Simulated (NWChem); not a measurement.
Molecule: GaH$_{2}$OCl$_{2}$F; SMILES of its parts O.[F][Ga]([Cl])[Cl]

```xyz
7

Ga    -0.1164    -0.0421     0.1619
F     -1.5844     0.0250     1.1371
Cl     1.0394     1.7699     0.0672
Cl     0.8150    -1.9436    -0.0847
O     -1.2992     0.3086    -1.4965
H     -1.0805     1.1718    -1.8795
H     -2.1843     0.3923    -1.1044
```
Atoms are numbered in this order, from 1.

Computed with NWChem. Structure relaxed at the PBE0/def2-SVP level.

### Question
What does the run give for B97-D/def2-SVP? Quantities: highest occupied level (eV); orbital gap (eV); dipole (D).

### Answer
The highest occupied level (eV) is -7.34. The orbital gap (eV) is 5.71 and the dipole (D) is 4.41.
